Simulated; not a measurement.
Values are calculated unless marked as measured or tabulated.
The uranium ion U+, configuration [Rn] 5f3 7s2. Level of theory: scalar-relativistic Kohn-Sham, r2SCAN, spin-unpolarised, spherical densities, finite nucleus; meta-GGA in the generalised Kohn-Sham scheme; Fermi nuclear charge, rms radius 5.8571 fm (a radial shooting solver on a logarithmic mesh with Libxc functionals).

Local quantities along the radius. ELF = 1/(1 + alpha^2) is the electron localisation function; alpha = (tau - tau_W)/tau_unif compares the Pauli kinetic energy density with that of the uniform gas. tau is taken from the large components.

```
   r/bohr * ELF (the largest magnitude, 1, reaches the edge; | marks zero)
0.0008759 |                                                      *
 0.001206 |                                                      *
 0.001661 |                                                      *
 0.002269 |                                                      *
 0.003125 |                                                      *
 0.004269 |                                                      *
  0.00588 |                                                     *
 0.008032 |                                                   *
  0.01106 |                                          *
  0.01523 |                       *
  0.02081 |                  *
  0.02866 |                              *
  0.03915 |                                        *
  0.05392 |                                 *
  0.07425 |                  *
   0.1014 |                               *
   0.1397 |                                    *
   0.1908 |                 *
   0.2628 |                               *
   0.3619 |                                    *
   0.4945 |                 *
   0.6809 |                               *
   0.9303 |                            *
    1.281 |                     *
     1.75 |                               *
     2.41 |                *
    3.319 |            *
    4.535 |                                         *
    6.245 |                                                 *
    8.531 |                                  *
```

On this mesh the ELF has minima near r = 0.021, 0.074, 0.19, 0.49, 1.3, 2.8 bohr, which separate the shells, and maxima near 0.039 (0.74), 0.12 (0.70), 0.31 (0.71), 0.80 (0.64), 1.8 (0.57), 6.2 (0.90).

Time and hardware: the calculation behind this took 0.22 s of wall time on one thread of Arm Neoverse N1. The host was shared with other jobs, which can slow a run.
